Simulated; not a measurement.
Born–Oppenheimer molecular dynamics of C2H9BO (13 atoms, charge 0, multiplicity 1). It starts at the highest image of a converged band. Of that band: The profile has 2 maxima (images 1, 3) with wells between them (image 2): this band takes more than one step, which may be the mechanism or a detour left from its start path. Neighbouring images differ by up to 1.7 eV, so the band resolves the path poorly. A vibrational analysis at the climbing image gives one clearly imaginary mode, 1146i cm⁻¹: a first-order saddle point.

Computed with an electronic-structure code, RKS PBE-D4/6-31G*.

```json
{
 "ensemble": "NVE (velocity Verlet)",
 "time step": "0.5 fs",
 "steps asked": "200",
 "starting velocities drawn for": "100 K",
 "seed": "8118"
}
```

First frame:

```xyz
13
Properties=species:S:1:pos:R:3
B -0.017 0.254 0.023
H 0.070 -0.639 1.067
C 1.382 0.236 -0.738
H 1.550 -0.726 -1.254
H 1.396 1.019 -1.520
H 2.259 0.406 -0.084
C -1.392 -0.005 -0.724
H -2.267 0.045 -0.054
H -1.535 0.766 -1.506
H -1.409 -0.986 -1.231
O -0.165 1.519 1.037
H 0.727 1.925 1.103
H -0.007 0.317 1.452
```

Problem. What does the run give?

Solution. The run went to its last step.

| Quantity | Value |
| --- | --- |
| steps done | 200 |
| time covered | 100 fs |
| mean temperature over the second half | 1037 K |
| spread of the potential energy over the second half | 8.6 meV per atom |
| mean potential energy of the second half above the start | -102.4 meV per atom |

The conserved energy stayed within 0.13 meV per atom of its start (net change -0.0088 meV per atom), so the integration is sound. The kinetic energy rose, since the run started high on the potential surface and went downhill. It ends in pieces (C2H7BO + H2), so much of that is their flight and rotation, not heat. A run of 0.1 ps of so small a system gives no equilibrium averages. The orbitals stay closed-shell, which can raise the energy where a bond breaks towards radicals; this wasn't checked here.

Problem. What happens to the structure?

Solution. Between its relaxed ends the band would form H2–H13 and break B1–H2, O11–H13. These pairs go: H2–H13 1.03 → 0.74 Å, B1–H2 1.38 → 8.80 Å, O11–H13 1.28 → 10.15 Å. In the last frame they stand as after the step (other bonds may differ from the relaxed reactants and products). Also parted: B1–H13 1.43 → 9.34 Å. It ends as C2H7BO + H2. Pairs count as bonded within 1.25 times the sum of covalent radii (0.12 Å more for H–H). This is one draw of velocities; another would differ in detail.

Problem. How do temperature and energy run in time?

Solution. 
| time (fs) | T (K) | potential energy less start (eV) | conserved less start (meV/atom) |
| --- | --- | --- | --- |
| 0 | 100 | 0.000 | 0.00 |
| 3 | 51 | 0.070 | 0.09 |
| 6 | 51 | 0.070 | 0.05 |
| 9 | 52 | 0.068 | 0.05 |
| 12 | 61 | 0.056 | 0.06 |
| 15 | 70 | 0.043 | 0.06 |
| 18 | 107 | -0.009 | 0.06 |
| 21 | 214 | -0.162 | 0.07 |
| 24 | 387 | -0.406 | 0.09 |
| 27 | 696 | -0.848 | -0.04 |
| 30 | 898 | -1.133 | 0.04 |
| 33 | 1007 | -1.289 | 0.03 |
| 36 | 1041 | -1.337 | 0.08 |
| 39 | 1183 | -1.541 | -0.03 |
| 42 | 1190 | -1.551 | -0.01 |
| 45 | 1113 | -1.440 | 0.05 |
| 48 | 1077 | -1.388 | 0.09 |
| 51 | 1098 | -1.418 | 0.04 |
| 54 | 1104 | -1.429 | -0.05 |
| 57 | 963 | -1.226 | 0.06 |
| 60 | 902 | -1.139 | 0.05 |
| 63 | 912 | -1.154 | 0.08 |
| 66 | 992 | -1.269 | 0.01 |
| 69 | 988 | -1.263 | 0.01 |
| 72 | 976 | -1.245 | 0.03 |
| 75 | 1000 | -1.278 | 0.11 |
| 78 | 1135 | -1.471 | 0.01 |
| 81 | 1182 | -1.538 | -0.02 |
| 84 | 1099 | -1.420 | 0.06 |
| 87 | 1105 | -1.429 | 0.02 |
| 90 | 1103 | -1.426 | 0.07 |
| 93 | 1084 | -1.399 | 0.01 |
| 96 | 1009 | -1.293 | 0.01 |
| 99 | 976 | -1.245 | 0.02 |

Run time: 9 min on 1 thread of Arm Neoverse V1, on a shared host, peak memory 0.11 GiB.
